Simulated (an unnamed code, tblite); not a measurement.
Forces on trans-FeH2(CO)4 (C₄H₂FeO₄) at its B3LYP-D4/def2-SVP geometry. Charge 0, multiplicity 1.

The xTB rows come from tblite. No other spin state of charge 0 was run. Another isomer (singlet) lies 0.34 eV lower at PBE0-D4/def2-TZVP; other spin states weren't run for this one.

GFN1-xTB (tblite), largest force 0.72 eV/Å:

```xyz
11
positions Å, forces eV/Å
C    -1.044    0.436    1.401    0.388   -0.003    0.455
C     0.254   -0.331   -1.752    0.585   -0.123   -0.023
C     0.740    1.638   -0.093   -0.432    0.326   -0.255
C     0.049   -1.745    0.444   -0.538   -0.190   -0.177
Fe    0.000    0.000    0.000   -0.001   -0.003    0.000
O    -1.770    0.719    2.236    0.299   -0.164   -0.631
O     0.333   -0.525   -2.875   -0.233    0.152    0.661
O     1.279    2.645   -0.115   -0.176   -0.689    0.094
O     0.159   -2.839    0.754    0.107    0.697   -0.124
H    -1.392    0.187   -0.618    0.626   -0.086    0.278
H     1.391   -0.186    0.618   -0.625    0.082   -0.278
```

GFN2-xTB (tblite), largest force 0.69 eV/Å:

```
C 0.349 -0.053 0.100
C 0.311 -0.033 0.194
C -0.339 -0.002 -0.137
C -0.321 0.095 -0.156
Fe 0.001 -0.002 0.001
O 0.109 -0.069 -0.278
O -0.118 0.067 0.275
O -0.056 -0.297 0.048
O 0.064 0.295 -0.045
H 0.629 -0.087 0.280
H -0.629 0.083 -0.280
```

PBE-D4/def2-TZVP (unnamed code), largest force 1.27 eV/Å:

```
C 0.783 -0.309 -0.953
C -0.122 0.224 1.247
C -0.571 -1.133 0.041
C -0.090 1.226 -0.336
Fe -0.002 -0.003 0.000
O -0.635 0.242 0.716
O 0.059 -0.167 -0.971
O 0.473 0.867 -0.017
O 0.103 -0.944 0.272
H -0.108 0.013 -0.048
H 0.109 -0.015 0.048
```

Wall-clock times with 11 atoms in the input: PBE-D4/def2-TZVP single point in the unnamed code, 6 s on 4 threads, on Arm Neoverse V1. The hosts were shared with other jobs. The unnamed code was a development build.
